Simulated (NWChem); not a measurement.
Species: BH4OF; SMILES of its parts BF.O

```xyz
7

B     -0.6833     0.2615     0.0000
H     -1.2937     0.1639     1.0510
H     -1.2937     0.1639    -1.0510
F      0.3447     1.1746     0.0000
O      0.1735    -1.2216     0.0000
H      0.7567    -1.2170     0.7731
H      0.7567    -1.2170    -0.7731
```
Atoms are numbered in this order, from 1.

All runs use the structure optimised with PBE0/def2-SVP.

Symmetry labels are those of Cs in the frame above (b1 and b2, or b-type labels, depend on it).

Q: List the 4 lowest vertical singlet excitations from B3LYP/aug-cc-pVDZ, TDA (NWChem).

A: 
```tsv
state	energy (eV)	oscillator strength	symmetry	leading excitation (squared amplitude)
S1	5.66	0.000	a"	HOMO → LUMO (0.99)
S2	7.16	0.003	a'	HOMO → LUMO+1 (0.99)
S3	7.53	0.011	a"	HOMO → LUMO+2 (0.98)
S4	7.60	0.100	a'	HOMO−1 → LUMO (0.97)
```
